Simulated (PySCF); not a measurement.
Mapped SMILES: `[CH3:1][O:2][C@@H:3]1[CH2:4][C@H:5]([F:6])[CH2:7][C@@H:8]2[O:9][C@H:10]12`. Hydrogens are named by the atom that carries them. Ha(C4), Ha(C7) are cis to O2 on the ring; Hb(C4), Hb(C7) are trans to O2 on the ring.

GIAO PBE0/pcSseg-1 shifts (PySCF, gas phase, non-relativistic, equivalent atoms averaged), each against references optimised in the same way as the molecule (TMS, H2O, CFCl3).

On the GFN2-xTB geometry: C5 91.3, C3 81.8, C1 58.6, C10 48.9, C8 47.6, C4 36.3, C7 35.6, O9 37.6, O2 36.8, F6 -203.9, H(C5) 4.54, H(C1) 3.73, H(C3) 3.46, H(C10) 3.08, H(C8) 2.81, Hb(C7) 2.20, Ha(C7) 2.07, Hb(C4) 1.95, Ha(C4) 1.90 ppm.

What changes on the PBE0-D3(BJ)/def2-SVP geometry?

Answers


```csv
atoms,δ (ppm),change
C5,87.5,-3.8
C3,77.6,-4.2
C1,56.5,-2.1
C10,48.2,-0.7
C8,47.3,-0.3
C4,34.0,-2.3
C7,33.2,-2.4
O9,43.0,+5.4
O2,32.3,-4.5
F6,-197.5,+6.4
H(C5),4.15,-0.39
H(C1),3.46,-0.27
H(C3),3.04,-0.42
H(C10),3.03,-0.05
H(C8),2.66,-0.15
Hb(C7),1.98,-0.22
Ha(C7),1.88,-0.19
Hb(C4),1.71,-0.24
Ha(C4),1.71,-0.19
```

Unscaled 19F shifts against computed CFCl3 carry errors that often reach 10 to 50 ppm.

Bonds between heavy atoms that differ most (equivalent bonds averaged): C8–O9 1.399 → 1.413 Å, O9–C10 1.397 → 1.409 Å, C1–O2 1.406 → 1.394 Å, C10–C3 1.524 → 1.513 Å, C3–C4 1.528 → 1.518 Å. Mean change of bonds to hydrogen: C–H +0.010 Å.

Run times: of two timed runs behind this (PBE0/pcSseg-1 NMR shielding; inputs of 21 atoms), the shorter took 46 s of wall time and the longer 64 s, on one thread (processor not recorded).
